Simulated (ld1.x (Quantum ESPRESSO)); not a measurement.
## Pseudopotential generation for plutonium: TM, Wu–Cohen, scalar-relativistic.

ld1.x (Quantum ESPRESSO) 7.5 input, shortened:

```
&input
   title='Pu', zed=94., rel=1, dft='WC', iswitch=3,
   config='[Rn] 5f6 6d0 7s0 7p0'
 /
 &inputp
   pseudotype=2, tm=.true., lloc=-1, rcloc=2.34,
   nlcc=.true.
 /
4
6S  1  0   2.00   0.00  1.94  1.94  0.0
6P  2  1   6.00   0.00  2.00  2.00  0.0
6D  3  2   0.00   0.00  3.14  3.14  0.0
5F  4  3   6.00   0.00  2.00  2.00  0.0
 &test
   configts(1)='5f6 6s2 6p6 6d0 7s0 7p0'
 /
```

Poles of the logarithmic derivatives, all-electron (AE) and pseudo (PS). s: poles at -4.6, 0.4 (AE) and -4.6, 0.8 (PS) Ry. p: poles at -2.5, 1.8 (AE) and -2.5, 2.1 (PS) Ry. d: poles at -0.4, 4.0 (AE) and -0.4, 3.6 (PS) Ry. f: poles at -1.1, 2.1 (AE) and -1.1, 2.3 (PS) Ry. Test radius 3.41 bohr.

- Cutoffs needed: 80 Ry and 100 Ry (the cutoffs (Ry, on a coarse ladder) from which the occupation-weighted sum of valence levels, in a spherical-Bessel basis at the reference potential, stays within 10 and 1 mRy of its value at 400 Ry)
- Ghost test: ghost state, extra bound levels that the all-electron valence spectrum of the same l lacks: s at -1719.2 eV; a true bound ghost makes a file unfit for plane-wave use (spherical-Bessel basis up to 400 Ry, 20 bohr box)
- Configuration tests: 5 of 7 tests not solved or not reliable; not counted: 5f6 6s2 6p6 6d1 7s1 7p0 (solver errors, printed error -1938 eV); 5f6 6s2 6p6 6d0 7s1 7p1 (solver errors, printed error -1937 eV); 5f5 6s2 6p6 6d0 7s2 7p0 (solver errors, printed error -1875 eV); 2 more

The calculation behind this took 5.2 s on one thread (processor not recorded).
